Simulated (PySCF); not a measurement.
Isomers of C2H7FNSi2 (doublet state), one GFN2-xTB conformer each. Single-point energies are computed at B3LYP/pcH-1 (PySCF, gas phase, no added dispersion term), electronic only. GFN2-xTB treats the open shell by occupation alone, and not every SCF solution was tested for stability.

```csv
SMILES,GFN2-xTB relative energy (kJ/mol)
C=N[Si](F)[SiH2]C,0.0
[H]/[C]=N/[Si@@H](F)[SiH2]C,66.1
C=N[Si@@H](F)[SiH]C,21.4
[CH2][SiH2][Si@H](F)N=C,105.1
```

Conformers: `[CH2:1]=[N:2][Si:3]([F:4])[SiH2:5][CH3:6]` (doublet state) with C1–N2–Si3–F4 172°, N2–Si3–Si5–C6 -164°; `[H]/[C:1]=[N:2]/[Si@@H:3]([F:4])[SiH2:5][CH3:6]` (doublet state) with C1–N2–Si3–F4 149°, N2–Si3–Si5–C6 -47°; `[CH2:1]=[N:2][Si@@H:3]([F:4])[SiH:5][CH3:6]` (doublet state) with C1–N2–Si3–F4 -28°, N2–Si3–Si5–C6 83°; `[CH2:1][SiH2:2][Si@H:3]([F:4])[N:5]=[CH2:6]` (doublet state) with H–C1–Si2–Si3 -87° and 82°, C1–Si2–Si3–F4 -88°, Si2–Si3–N5–C6 -96°.

What does B3LYP/pcH-1 give for the same structures?

| SMILES | B3LYP/pcH-1 E (Eh) | B3LYP/pcH-1 (kJ/mol) | GFN2-xTB (kJ/mol) | point group |
| --- | --- | --- | --- | --- |
| C=N[Si@@H](F)[SiH]C | -814.05995 | 0.0 | 21.4 | C1 |
| [H]/[C]=N/[Si@@H](F)[SiH2]C | -814.05277 | 18.8 | 66.1 | C1 |
| C=N[Si](F)[SiH2]C | -814.05015 | 25.7 | 0.0 | C1 |
| [CH2][SiH2][Si@H](F)N=C | -814.03539 | 64.5 | 105.1 | C1 |

GFN2-xTB puts C=N[Si](F)[SiH2]C lowest instead; measured from each level's own lowest isomer, the values differ by up to 47.3 kJ/mol ([H]/[C]=N/[Si@@H](F)[SiH2]C: 66.1 against 18.8). Neighbours under 21 kJ/mol apart (C=N[Si@@H](F)[SiH]C and [H]/[C]=N/[Si@@H](F)[SiH2]C; [H]/[C]=N/[Si@@H](F)[SiH2]C and C=N[Si](F)[SiH2]C) can change places with a better method, another conformer or zero-point energy.

Run times: 4 timed runs behind this (inputs of 13 atoms) took 52 to 70 s of wall time each, on one thread of Arm Neoverse V1 or Arm Neoverse V2. The hosts were shared with other jobs.
